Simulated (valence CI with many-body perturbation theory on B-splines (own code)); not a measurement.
E1 line list for Bh III

Computed by relativistic CI+MBPT: five valence electrons over a frozen Dirac-Fock core [Rn] 5f14, a basis of 7 s, 7 p, 8 d, 6 f, 4 g, 1 h functions for each j, with the one-electron correlation potential Σ1, the two-electron term Σ2, the three-electron term Σ3, Breit, model QED; selected CI, second order for the rest, scaled by the run's own slope (own B-spline code, finite nucleus).

No measured levels were compared; by estimate terms of the open shell hold to 2 to 4 % of their energy, and close levels can change places; different configurations can be misplaced against each other by 1,000 to 8,000 cm⁻¹. Among the levels kept, up to 2400 cm⁻¹ of a level comes from second order outside the variational space, and about a tenth of that is noise between levels of different J, which matters for small intervals.

Lines 1 to 50 of 589 in falling wavelength, among levels below 93959 cm⁻¹, chosen from the strongest by gf and those to the six lowest levels. Wavelengths and rates use the calculated energies, so an error of 2000 cm⁻¹ moves a line at 299.5 nm by 6 % and its rate by three times that or more. Electric multipoles are in the length gauge, E1 and E2 with the static RPA response of the core. Weak lines are less certain than strong ones. Lines between different terms over intervals too small for the method are left out, as are lines whose strength nearly cancels. Where a level lies close to another of its J and parity, the split of strength between their lines is uncertain. The highest levels of a list are the least certain.

Levels are named by their leading jj configuration (3d3/2^4 stands for four electrons in 3d with j = 3/2), which in mixed levels can hold well under half, so a name can repeat and another be missing. Letters in brackets count levels of one name in rising energy.

```
λ vac (nm)                               Upper                            Lower   A (s⁻¹)  log gf  Branch %
     299.5     (6d3/2 6d5/2^2 7s 7p1/2) J=11/2    (6d3/2 6d5/2^3 7s) J=11/2 [b]  3.16e+06   -1.29       1.0
     269.6               (6d3/2^4 7p1/2) J=1/2             (6d3/2^3 7s^2) J=3/2  1.26e+07   -1.56      25.4
     264.2  (6d3/2^2 6d5/2 7s 7p1/2) J=3/2 [a]            (6d3/2^4 6d5/2) J=5/2  6.26e+06   -1.58      18.4
     260.4               (6d3/2^4 7p1/2) J=1/2     (6d3/2^3 6d5/2 7s) J=3/2 [a]  4.17e+06   -2.07       8.4
     256.7        (6d3/2^3 7s 7p1/2) J=3/2 [a]             (6d3/2^3 7s^2) J=3/2  2.70e+06   -1.97      49.5
     248.3        (6d3/2^3 7s 7p1/2) J=3/2 [a]     (6d3/2^3 6d5/2 7s) J=3/2 [a]  1.89e+06   -2.15      34.7
     244.4  (6d3/2^2 6d5/2 7s 7p1/2) J=9/2 [a]     (6d3/2^3 6d5/2 7s) J=7/2 [b]  2.24e+07   -0.70      55.3
     243.7   (6d3/2^2 6d5/2^2 7p1/2) J=9/2 [c]     (6d3/2 6d5/2^3 7s) J=7/2 [a]  9.44e+06   -1.08       2.6
     240.6  (6d3/2^2 6d5/2 7s 7p1/2) J=3/2 [a]     (6d3/2^3 6d5/2 7s) J=5/2 [a]  4.16e+06   -1.84      12.2
     239.5  (6d3/2^2 6d5/2 7s 7p1/2) J=5/2 [a]     (6d3/2^3 6d5/2 7s) J=7/2 [a]  2.10e+06   -1.96      11.5
     238.8   (6d3/2^2 6d5/2^2 7p1/2) J=9/2 [a]   (6d3/2^2 6d5/2^2 7s) J=9/2 [c]  7.95e+06   -1.17       3.5
     236.1  (6d3/2^2 6d5/2 7s 7p1/2) J=7/2 [c]       (6d3/2^2 6d5/2 7s^2) J=9/2  1.17e+07   -1.11       7.7
     232.5   (6d3/2^2 6d5/2^2 7p1/2) J=7/2 [a]   (6d3/2^2 6d5/2^2 7s) J=9/2 [b]  7.44e+06   -1.32       2.5
     231.5  (6d3/2^2 6d5/2 7s 7p1/2) J=9/2 [b]       (6d3/2^2 6d5/2 7s^2) J=9/2  7.88e+06   -1.20       5.1
     230.6  (6d3/2^2 6d5/2 7s 7p1/2) J=7/2 [a]            (6d3/2^4 6d5/2) J=5/2  7.56e+06   -1.32      34.3
     229.1  (6d3/2^2 6d5/2 7s 7p1/2) J=7/2 [b]     (6d3/2^3 6d5/2 7s) J=7/2 [c]  1.11e+07   -1.16       7.3
     228.6   (6d3/2^2 6d5/2^2 7p1/2) J=7/2 [b]   (6d3/2^2 6d5/2^2 7s) J=7/2 [b]  8.71e+06   -1.26       2.9
     228.6            (6d3/2^3 7s 7p1/2) J=5/2             (6d3/2^3 7s^2) J=3/2  2.04e+07   -1.02      79.0
     228.3   (6d3/2^2 6d5/2^2 7p1/2) J=7/2 [d]      (6d3/2^3 6d5/2^2) J=5/2 [b]  7.15e+06   -1.35       1.5
     228.0     (6d3/2 6d5/2^2 7s 7p1/2) J=11/2   (6d3/2^2 6d5/2^2 7s) J=9/2 [e]  1.54e+07   -0.84       4.7
     227.5         (6d3/2^3 6d5/2 7p1/2) J=3/2     (6d3/2^3 6d5/2 7s) J=3/2 [b]  2.13e+07   -1.18       3.8
     226.8  (6d3/2^2 6d5/2 7s 7p1/2) J=7/2 [a]     (6d3/2^3 6d5/2 7s) J=7/2 [a]  2.20e+06   -1.87      10.0
     225.0  (6d3/2^2 6d5/2^2 7p1/2) J=11/2 [a]   (6d3/2^2 6d5/2^2 7s) J=9/2 [c]  1.47e+07   -0.87       7.1
     223.6  (6d3/2^2 6d5/2 7s 7p1/2) J=5/2 [a]     (6d3/2^3 6d5/2 7s) J=5/2 [a]  2.70e+06   -1.92      14.8
     223.4         (6d3/2^3 6d5/2 7p1/2) J=1/2             (6d3/2^3 7s^2) J=3/2  9.57e+06   -1.84      18.4
     222.7  (6d3/2^2 6d5/2 7s 7p1/2) J=5/2 [b]   (6d3/2^2 6d5/2 7s^2) J=5/2 [a]  1.70e+07   -1.12      10.6
     222.4               (6d3/2^4 7p1/2) J=1/2               (6d3/2^4 7s) J=1/2  2.94e+07   -1.36      59.4
     222.1      (6d3/2^2 6d5/2^2 7p1/2) J=13/2  (6d3/2^2 6d5/2^2 7s) J=11/2 [b]  8.42e+07   -0.06      35.8
     222.1   (6d3/2^2 6d5/2^2 7p1/2) J=9/2 [c]       (6d3/2 6d5/2^2 7s^2) J=9/2  1.25e+07   -1.03       3.4
     221.9            (6d3/2^3 7s 7p1/2) J=5/2     (6d3/2^3 6d5/2 7s) J=3/2 [a]  3.82e+06   -1.77      14.8
     221.3        (6d3/2^3 7s 7p1/2) J=3/2 [b]     (6d3/2^3 6d5/2 7s) J=5/2 [a]  4.13e+06   -1.92       3.0
     221.0   (6d3/2^2 6d5/2^2 7p1/2) J=9/2 [b]         (6d3/2^3 6d5/2^2) J=11/2  6.87e+06   -1.30       1.9
     219.3   (6d3/2^2 6d5/2^2 7p1/2) J=9/2 [b]       (6d3/2 6d5/2^2 7s^2) J=7/2  1.91e+07   -0.86       5.2
     219.0     (6d3/2^2 6d5/2 7s 7p1/2) J=11/2       (6d3/2^2 6d5/2 7s^2) J=9/2  3.87e+07   -0.48      38.6
     218.5  (6d3/2^2 6d5/2 7s 7p1/2) J=9/2 [b]     (6d3/2^3 6d5/2 7s) J=7/2 [c]  1.99e+07   -0.85      12.9
     218.3   (6d3/2^2 6d5/2^2 7p1/2) J=9/2 [a]   (6d3/2^2 6d5/2^2 7s) J=7/2 [b]  9.85e+06   -1.15       4.4
     218.0  (6d3/2^2 6d5/2^2 7p1/2) J=11/2 [b]       (6d3/2 6d5/2^2 7s^2) J=9/2  3.31e+07   -0.55      10.8
     217.1         (6d3/2^3 6d5/2 7p1/2) J=1/2     (6d3/2^3 6d5/2 7s) J=3/2 [a]  3.01e+07   -1.37      57.9
     216.4     (6d3/2 6d5/2^2 7s 7p1/2) J=11/2    (6d3/2 6d5/2^3 7s) J=11/2 [a]  2.11e+07   -0.75       6.5
     215.2   (6d3/2^2 6d5/2^2 7p1/2) J=5/2 [a]     (6d3/2^3 6d5/2 7s) J=3/2 [b]  1.61e+07   -1.17       4.2
     214.8  (6d3/2^2 6d5/2^2 7p1/2) J=11/2 [a]      (6d3/2^2 6d5/2^2 7s) J=13/2  6.33e+06   -1.28       3.1
     214.7  (6d3/2^2 6d5/2^2 7p1/2) J=11/2 [c]    (6d3/2 6d5/2^3 7s) J=11/2 [a]  7.12e+06   -1.23       1.6
     214.3  (6d3/2 6d5/2^2 7s 7p1/2) J=5/2 [f]   (6d3/2^2 6d5/2^2 7s) J=3/2 [d]  1.37e+07   -1.25       1.9
     214.0  (6d3/2^2 6d5/2 7s 7p1/2) J=9/2 [a]         (6d3/2^3 6d5/2 7s) J=9/2  1.14e+07   -1.11      28.1
     213.9  (6d3/2^2 6d5/2 7s 7p1/2) J=3/2 [a]     (6d3/2^3 6d5/2 7s) J=3/2 [a]  7.75e+06   -1.67      22.8
     213.3  (6d3/2^2 6d5/2^2 7p1/2) J=11/2 [b]   (6d3/2^2 6d5/2^2 7s) J=9/2 [d]  1.48e+07   -0.92       4.8
     212.7         (6d3/2^3 6d5/2 7p1/2) J=5/2   (6d3/2^2 6d5/2^2 7s) J=7/2 [a]  1.04e+07   -1.37       2.0
     212.6  (6d3/2 6d5/2^2 7s 7p1/2) J=9/2 [b]     (6d3/2 6d5/2^3 7s) J=7/2 [a]  7.52e+06   -1.29       2.4
     212.4  (6d3/2^2 6d5/2 7s 7p1/2) J=7/2 [a]     (6d3/2^3 6d5/2 7s) J=5/2 [a]  1.33e+06   -2.14       6.0
     210.7         (6d3/2^3 6d5/2 7p1/2) J=7/2      (6d3/2^3 6d5/2^2) J=5/2 [a]  1.01e+07   -1.27       3.5
```

The run behind this took 13 min (wall time) on one thread of Intel Xeon at 2.3 GHz. The host was shared with other jobs, which can slow a run.
